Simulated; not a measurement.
Coupled-cluster diagnostics for Si2Se.

Geometry of the singlet (PBE-D4/def2-TZVP):

Cartesian coordinates in Å:
```
Si -0.1085 2.1544 -0.2608
Si -0.1047 -2.1175 0.4760
Se 0.2132 -0.0369 -0.2152
```

Correlated methods freeze 19 core orbitals; core or outer-core shells of Se are correlated, in sets that lack core-valence functions. Another isomer (singlet) lies 2.57 eV lower at PBE0-D4/def2-TZVP; other spin states weren't run for this one.

(1) Estimate the CCSD(T) correlation energy, the shares of MP2 and (T), T1 and the reference's ⟨S²⟩ for: charge 0, singlet, own geometry in def2-TZVPP; and the rough time on 4 threads of Arm Neoverse V2 on a shared host.

Answers

(1) 
```csv
state,basis,correlation (eV),MP2 share (%),(T) share (%),T1,⟨S²⟩ (pure),wall time,remarks
"charge 0, singlet, own geometry",def2-TZVPP,-14.388,90.2,6.5,0.024,0.00 (0.00),23 s,"large T1, restricted SCF unstable"
```
Customary marks for T1 are 0.02 (closed shells), 0.045 (open shells) and about 0.05 (3d metals). T1 exceeds 0.02 in 1 of 1 rows and 0.045 in 0; the higher it lies, the less the single-reference result can be trusted.
